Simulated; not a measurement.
Reaction (formal exchange of groups at a C–Sn bond): `C[O][Sn]([CH3])([SH])[Cl]` + `CNCN` → `CCNCN` + `C[O][SnH]([SH])[Cl]`

Program: an electronic-structure code. Geometries: PBE0-D4/def2-TZVP. ΔE: electronic, gas phase. CCSD(T)/CBS adds triple-zeta CCSD(T) − MP2 to the extrapolated MP2 energy (def2 sets, frozen cores). Functionals use def2-TZVPP. B3LYP here is the variant with VWN-RPA as its local correlation; programs differ in this. def2 core potentials past Kr. For Sn outer-core shells are correlated without core-valence functions, which leaves a few kJ/mol of doubt a bond. Each species was taken in one conformer, which may not be the lowest.

```tsv
level	ΔE (eV)
r2SCAN-D4	0.43
B2PLYP	0.45
B3LYP	0.43
MP2/def2-TZVPP	0.51
CCSD/def2-TZVPP	0.44
MP2/def2-QZVPP	0.52
SCS-MP2/def2-QZVPP	0.48
CCSD/CBS(def2)	0.45
```

**Question.** What does CCSD(T)/CBS give? (Estimate.)

**Answer.** The program gave: +0.46 eV. The listed levels differ from it by -0.03, -0.01, -0.03, 0.05, -0.02, 0.06, 0.02, -0.01 eV.

Largest T1 diagnostic among the species: 0.013.

In def2-TZVPP, CCSD(T) changes the Hartree–Fock value by +0.10 eV (the triples alone add +0.02 eV) and MP2 changes it by +0.16 eV.

CCSD(T)/CBS has its own doubt, a few kJ/mol and more with outer-core shells, so smaller differences from it don't rank the levels.

Wall-clock times of runs on species here: CCSD(T)/def2-TZVPP single point (4 runs), 23 s to 14 min each. They ran on 2 to 4 threads of various AMD EPYC and Arm Neoverse processors (where recorded), plus one NVIDIA H100 GPU for one of the runs. Some shared hosts and GPUs; development build.
